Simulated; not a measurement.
The phosphorus ion P0.5+, configuration [Ne] 3s2 3p(up 2.5, down 0) (fractional occupations, a model configuration). Method: scalar-relativistic Kohn-Sham, PBE, spin-polarised, spherical densities, finite nucleus; Fermi nuclear charge, rms radius 3.1889 fm; computed with a radial shooting solver on a logarithmic mesh with Libxc functionals.

X-ray form factor f0, the Fourier transform of the density (f0(0) = 14.5):

sin(theta)/lambda (1/angstrom),f0 (electrons)
0.05,14.061
0.1,12.953
0.15,11.608
0.2,10.371
0.25,9.379
0.3,8.621
0.4,7.534
0.5,6.654
0.6,5.812
0.8,4.277
1,3.124
1.25,2.232
1.5,1.752
2,1.334

Time and hardware: the calculation behind this needed 0.17 s of wall time on one thread (processor not recorded).
